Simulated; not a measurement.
Values are calculated unless marked as measured or tabulated.
Species: Pu+. Configuration: [Rn] 5f6 7s1. Level of theory: scalar-relativistic Kohn-Sham, PBE, spin-polarised, spherical densities, finite nucleus; open shells are filled with parallel spins first (spin-orbit coupling, left out, can overturn this in heavy ions); Fermi nuclear charge, rms radius 5.8948 fm (a radial shooting solver on a logarithmic mesh with Libxc functionals).

Radial electron density D(r) = 4 pi r^2 rho(r):

```
   r/bohr * D(r) (the largest magnitude, 185, reaches the edge; | marks zero)
0.0006259 |   *
0.0007345 |    *
 0.000862 |     *
 0.001003 |      *
 0.001178 |        *
 0.001382 |          *
 0.001622 |            *
 0.001903 |               *
 0.002233 |                  *
 0.002621 |                     *
 0.003076 |                        *
  0.00358 |                            *
 0.004202 |                               *
 0.004931 |                                  *
 0.005786 |                                     *
  0.00679 |                                       *
 0.007968 |                                        *
 0.009351 |                                       *
  0.01097 |                                      *
  0.01277 |                                    *
  0.01499 |                                   *
  0.01759 |                                   *
  0.02065 |                                    *
  0.02423 |                                        *
  0.02843 |                                              *
  0.03336 |                                                   *
  0.03915 |                                                      *
  0.04558 |                                                     *
  0.05349 |                                                 *
  0.06277 |                                            *
  0.07366 |                                           *
  0.08644 |                                             *
   0.1014 |                                                  *
    0.119 |                                                    *
   0.1397 |                                               *
   0.1626 |                                       *
   0.1908 |                                *
    0.224 |                                 *
   0.2628 |                                     *
   0.3084 |                                     *
   0.3619 |                             *
   0.4247 |                    *
   0.4984 |              *
   0.5803 |            *
   0.6809 |           *
   0.7991 |         *
   0.9377 |       *
      1.1 |     *
    1.291 |   *
    1.515 |  *
    1.778 | *
     2.07 |*
     2.43 |*
    2.851 *
    3.346 *
    3.926 *
    4.608 *
    5.407 *
    6.345 *
    7.387 *
    8.669 *
    10.17 *
```

D(r) has 4 maxima, at r = 0.00823, 0.0411, 0.115, 0.282 bohr, and minima at 0.0166, 0.0725, 0.202 bohr, inside which lie 1.83, 10.82, 30.12 electrons.

The run behind this took 0.27 s of wall time on one thread (processor not recorded).
